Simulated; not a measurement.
Isolated molecules relaxed with PBE0-D4/def2-TZVP; ΔE leaves out vibrations. CCSD(T)/CBS adds triple-zeta CCSD(T) − MP2 to the extrapolated MP2 energy (def2 sets, frozen cores). This one scheme is used for every species, atoms too. Functionals use def2-TZVPP. No spin–orbit coupling; open shells (•) take unrestricted orbitals. Spin–orbit coupling would lower the free atoms: a little for C, O, Si. One conformer a species, not always the lowest.

`C=C[SiH](O)O` → 2 C• + 6 H• + 2 O• + Si•  (atomization)

| level | ΔE (eV) |
| --- | --- |
| PBE0-D4 | 45.64 |
| r2SCAN0-D4 | 45.10 |
| r2SCAN | 45.85 |
| CAM-B3LYP | 45.83 |
| CCSD/def2-SVP | 42.45 |
| HF/def2-TZVPP | 33.41 |
| CCSD/def2-TZVPP | 44.07 |
| CCSD/CBS(def2) | 45.34 |

Question: What does CCSD(T)/CBS give? (Estimate.)

Answer: The calculation gave: +46.03 eV. The listed levels differ from it by -0.39, -0.93, -0.18, -0.20, -3.58, -12.62, -1.96, -0.69 eV.

Largest T1 diagnostic among the species: 0.012.

The D4 term adds +0.36 eV with B3LYP and +0.19 eV with PBE0; it sums over pairs of atoms, weighted by their polarisabilities, and B3LYP, whose exchange is more repulsive, gets the larger term. Leaving LDA and LC-ωPBE aside and taking each functional with its dispersion term where it has one, the values, not all of them listed here, spread over 2.18 eV, from BHLYP-D4 to PBE-D4. LDA lies +5.98 eV from PBE without D4, its usual overbinding. From PBE to PBE0 (25 % exact exchange), in def2-TZVPP and without D4, ΔE moves by −0.86 eV: exact exchange takes away binding that semilocal exchange gives to molecules.

B3LYP here is the variant with VWN-RPA as its local correlation; programs differ in this.

For atomizations the MP2-based limit and the directly extrapolated one differ by several kJ/mol either way, and by 10 to 25 for some Ge, Se and Sn compounds, so smaller differences from it don't rank the levels.

Wall-clock times of runs on species here (11 atoms): PBE-D4/def2-TZVPP single point, 2.1 s; PBE0-D4/def2-TZVPP single point, 2.5 s; r2SCAN0-D4/def2-TZVPP single point, 4 s; CCSD(T)/def2-SVP single point, 4.4 s; PBE0-D4/def2-TZVP vibrational analysis, 2.1 min; CCSD(T)/def2-TZVPP single point, 2.3 min. They ran on 4 threads of Arm Neoverse V2. The hosts were shared, and the program was a development build.
